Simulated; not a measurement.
`C[SiH2][GeH2][F]`. The species carries charge 0 and has multiplicity 1. The geometry is a stationary point of PBE0-D4/def2-TZVP. It is one conformer, not always the lowest.

```xyz
11

C    -1.274   -0.116    1.170
Si   -0.458    0.764   -0.266
Ge    1.464   -0.455   -0.982
F     2.407   -0.740    0.472
H    -0.564   -0.237    1.991
H    -1.622   -1.107    0.872
H    -2.131    0.454    1.535
H    -0.020    2.133    0.117
H    -1.380    0.881   -1.431
H     1.165   -1.862   -1.537
H     2.413    0.286   -1.942
```

(1) What is the dipole moment at r2SCAN/def2-TZVPP? (Estimate.)

(2) And with PBE, B3LYP, ωB97M-V? (An estimate is asked.)

(3) Give the Mulliken charges with r2SCAN, PBE, ωB97M-V in def2-TZVPP. (Best estimate.)

Answers

(1) Computed: 2.23 D, with components (-2.10, 0.33, -0.65) D in this frame, pointing from negative to positive charge.

(2) The calculation gave: PBE 2.14 D, B3LYP 2.29 D, ωB97M-V 2.29 D.

(3) The program gave:
```json
{"atom": "C1", "r2SCAN": "-0.29", "PBE": "-0.36", "ωB97M-V": "-0.44"}
{"atom": "Si2", "r2SCAN": "0.18", "PBE": "0.10", "ωB97M-V": "0.14"}
{"atom": "Ge3", "r2SCAN": "0.45", "PBE": "0.42", "ωB97M-V": "0.35"}
{"atom": "F4", "r2SCAN": "-0.40", "PBE": "-0.36", "ωB97M-V": "-0.40"}
{"atom": "H5", "r2SCAN": "0.10", "PBE": "0.13", "ωB97M-V": "0.14"}
{"atom": "H6", "r2SCAN": "0.08", "PBE": "0.11", "ωB97M-V": "0.13"}
{"atom": "H7", "r2SCAN": "0.08", "PBE": "0.11", "ωB97M-V": "0.13"}
{"atom": "H8", "r2SCAN": "-0.06", "PBE": "-0.05", "ωB97M-V": "-0.02"}
{"atom": "H9", "r2SCAN": "-0.07", "PBE": "-0.05", "ωB97M-V": "-0.02"}
{"atom": "H10", "r2SCAN": "-0.03", "PBE": "-0.03", "ωB97M-V": "0.00"}
{"atom": "H11", "r2SCAN": "-0.03", "PBE": "-0.03", "ωB97M-V": "0.00"}
```

B3LYP here is the variant with VWN-RPA as its local correlation; programs differ in this.

Wall times of runs on this molecule (11 atoms): PBE0-D4/def2-TZVPP single point, 2.8 s; B97M-V/def2-TZVPP single point, 10 s; wB97M-V/def2-TZVPP single point, 11 s; PBE0-D4/def2-TZVP relaxation, 41 s; PBE0-D4/def2-TZVP vibrational analysis, 2.4 min. They ran on 4 threads of Arm Neoverse V2 (where recorded). Some hosts were shared, so the times are rough. The program was a development build.
